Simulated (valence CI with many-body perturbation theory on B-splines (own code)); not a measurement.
# Energy levels of Fr XXIII

Computed by relativistic CI+MBPT: five valence electrons over a frozen Dirac-Fock core [Kr] 4d10 4f14, radial functions for each j: 9 s, 9 p, 8 d, 6 f, 3 g, 1 h, with the one-electron correlation potential Σ1, the two-electron term Σ2, the three-electron term Σ3, Breit, model QED; selected CI, second order for the rest (own B-spline code, finite nucleus).

No measured levels were compared; by estimate levels hold to about 250 cm⁻¹ or 0.2 % of their energy and the worst to 1 %, as in measured heavy ions of charge 2 to 7; those with d or f electrons hold less well. The list stops below the first excitations out of the core.

Levels 1 to 7 of 7, with energies above the lowest level, (5s^2 5p1/2^2 5p3/2) J=3/2. "Leading %" is the weight of the configuration and term that name the level; weights of strongly mixed levels are sums over their largest components and can fall short. In the jj column 3d3/2^4 stands for four electrons in 3d with j = 3/2. Lifetimes count E1, E2, E3, M1 and M2 decay at the calculated energies, and are blank where another channel may lead or the interval is too uncertain; long ones can be off by a factor of two.

| No. | Configuration | Term | J | E (cm⁻¹) | Leading % | g | Lifetime | Leading jj |
| --- | --- | --- | --- | --- | --- | --- | --- | --- |
| 1 | 5s2.5p3 | 2P° | 3/2 | 0 | 46 | 1.372 |  | 5s^2 5p1/2^2 5p3/2 (99 %) |
| 2 | 5s2.5p3 | 4S° | 3/2 | 339600 | 54 | 1.456 | 1.32 μs | 5s^2 5p1/2 5p3/2^2 (99 %) |
| 3 | 5s2.5p3 | 2D° | 5/2 | 363270 | 99 | 1.198 | 5.12 μs | 5s^2 5p1/2 5p3/2^2 (99 %) |
| 4 | 5s2.5p3 | 2P° | 1/2 | 393260 | 99 | 0.663 | 1.80 μs | 5s^2 5p1/2 5p3/2^2 (99 %) |
| 5 | 5s2.5p2.5d | 2D | 3/2 | 704400 | 37 | 0.800 | 155 ps | 5s^2 5p1/2^2 5d3/2 (96 %) |
| 6 | 5s2.5p3 | 2P° | 3/2 | 737560 | 52 | 1.303 | 629 ns | 5s^2 5p3/2^3 (98 %) |
| 7 | 5s.5p4 | 4P | 5/2 | 765640 | 43 | 1.397 | 70.7 ps | 5s 5p1/2^2 5p3/2^2 (58 %) |

The ionisation energy to 5s2.5p2 3P_0 of the next ion comes out as 599.75 eV (NIST: 620 ± 30 eV (theoretical)). All 7 levels together are meant to be complete up to 803640 cm⁻¹.

Timing: the calculation behind this took 1.9 min on one thread of Arm Neoverse V2. The host was shared with other jobs, which can slow a run.
